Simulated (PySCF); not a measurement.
Polarisability and C₆ of Rn (radon, neutral)

[Rn], closed-shell 1S. Calculation: PySCF 2.14, in aug-cc-pVQZ-DK3 (10s9p7d4f2g, 118 functions); scalar relativity by spin-free X2C-1e. Coupled (time-dependent) response in atomic units; α is the mean over directions.

```tsv
method	mean α (bohr³)	C₆ (like pair)	S(−4)
UHF	32.71	396.1	175.0
```

S(−4) is the Cauchy moment in α(ω) = α(0) + S(−4) ω² + …

Reference α: 35 ± 2 bohr³ (recommended; Schwerdtfeger and Nagle, table of static dipole polarizabilities (2023 update)). Published C₆: 408.0 (Gould and Bucko (2016)).

α(iu) at UHF:

```tsv
u (hartree)	α(iu) (bohr³)
0	32.71
0.0500	32.28
0.100	31.08
0.200	27.22
0.300	22.87
0.500	15.73
0.750	10.30
1.00	7.228
1.50	4.198
2.00	2.810
3.00	1.567
5.00	0.7088
```

A single London oscillator, α(iu) = α/(1 + u²/ω²), gives C₆ = (3/4) ω α². Matching the computed C₆ needs ω = 4 × 396.1 / (3 × 32.71²) = 0.494 hartree.

Spin-orbit coupling, which splits the p, d and f shells strongly at this Z, is absent.
